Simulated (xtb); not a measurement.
The aim was a calculation of FIn (SMILES [F][In]), singlet, at a GFN2-xTB geometry (such geometries of metal compounds can be far from the true shape) with GFN2-xTB with ALPB(water) run with xtb.

The xtb input:
```
$ xtb mol.xyz --gfn 2 --alpb water --json

# file mol.xyz
2

In    -0.00000000    -0.00000000    -0.31421463
F      0.00000000     0.00000000     1.71072408

# file .CHRG
1
```

What the program printed (banner, timings and long lists left out):

```
   ID    Z sym.   atoms
    1   49 In     1
    2    9 F      2

           -------------------------------------------------
          |                Calculation Setup                |
           -------------------------------------------------

           -------------------------------------------------
          |                 G F N 2 - x T B                 |
           -------------------------------------------------

      * Solvation model:               ALPB
        Solvent                        water
        Parameter file                 internal GFN2-xTB/ALPB
        Dielectric constant                8.0200E+01
        Reference state                gsolv [1 M gas/solution]
        Free energy shift                  1.0808E-03 Eh       6.7819E-01 kcal/mol
        Temperature                        2.9815E+02 K
        Density                            1.0000E+00 kg/L
        Solvent mass                       1.8000E+01 g/mol
        Interaction kernel             P16
        Born radius scaling (c1)           1.4744E+00
        Born radii integrator          GBOBC
        Born offset                        0.0000E+00 a0       0.0000E+00 AA
        H-bond correction              true
        Ion screening                  false
        Surface tension                    1.0000E-05 Eh       1.5569E+01 dyn/cm
        Grid points                               230 per atom

          ...................................................
          :                      SETUP                      :
          :.................................................:
          :  # basis functions                  14          :
          :  # atomic orbitals                  13          :
          :  # shells                            5          :
          :  # electrons                         9          :
          :  max. iterations                   250          :
          :  Hamiltonian                  GFN2-xTB          :
          :  restarted?                      false          :
          :  GBSA solvation                   true          :
          :  PC potential                    false          :
          :  electronic temp.          300.0000000     K    :
          :  accuracy                    1.0000000          :
          :  -> integral cutoff          0.2500000E+02      :
          :  -> integral neglect         0.1000000E-07      :
          :  -> SCF convergence          0.1000000E-05 Eh   :
[...]
         :: total energy              -5.565603716140 Eh    ::
[...]
         6                         -0.2825225              -7.6878 (LUMO)
         7                         -0.2825225              -7.6878
         8                         -0.2177124              -5.9243
         9                         -0.1523648              -4.1461
        10                         -0.1523648              -4.1461
        11                         -0.1237187              -3.3666
        12                         -0.1237187              -3.3666
        13                          0.2350734               6.3967
      -------------------------------------------------------------
                  HL-Gap            0.3204163 Eh            8.7190 eV
             Fermi-level           -0.5289603 Eh          -14.3937 eV

     #   Z          covCN         q      C6AA      α(0)
     1  49 In       0.683     0.971   483.371    57.704
     2   9 F        0.683     0.029     9.133     3.568

 Mol. C6AA /au·bohr⁶  :        598.677815
 Mol. C8AA /au·bohr⁸  :      76975.921877
 Mol. α(0) /au        :         61.271556

Wiberg/Mayer (AO) data.
largest (>0.10) Wiberg bond orders for each atom

 ---------------------------------------------------------------------------
     #   Z sym  total        # sym  WBO       # sym  WBO       # sym  WBO
 ---------------------------------------------------------------------------
     1  49 In   0.931 --     2 F    0.931
     2   9 F    0.931 --     1 In   0.931
 ---------------------------------------------------------------------------

Topologies differ in total number of bonds
Writing topology from bond orders to xtbtopo.mol

molecular dipole:
                 x           y           z       tot (Debye)
 q only:        0.000       0.000      -0.482
   full:        0.000      -0.000      -0.806       2.049
molecular quadrupole (traceless):
                xx          xy          yy          xz          yz          zz
 q only:       -0.324       0.000      -0.324       0.000       0.000       0.647
  q+dip:       -0.361       0.000      -0.361       0.000      -0.000       0.721
   full:        0.494       0.000       0.494       0.000      -0.000      -0.988

           -------------------------------------------------
          | TOTAL ENERGY               -5.565603716140 Eh   |
          | GRADIENT NORM               0.018059385814 Eh/α |
          | HOMO-LUMO GAP               8.718970296575 eV   |
           -------------------------------------------------

normal termination of xtb
```

Question: What went wrong, and how is it mended?

Answer: A .CHRG file left from another job sets the charge, as no --chrg was typed. The run ends without an error, but with the wrong result: -5.56560 Eh against -6.08109 Eh for the correct input (323.5 kcal/mol). Signs: gap 8.72 eV in place of 6.71 eV; gradient norm 0.018 Eh/bohr in place of 0.016 Eh/bohr. Mend: delete the file or type --chrg.
```diff
-$ xtb mol.xyz --gfn 2 --alpb water --json
+$ xtb mol.xyz --gfn 2 --chrg 0 --uhf 0 --alpb water --json
-# file .CHRG
-1
-
```
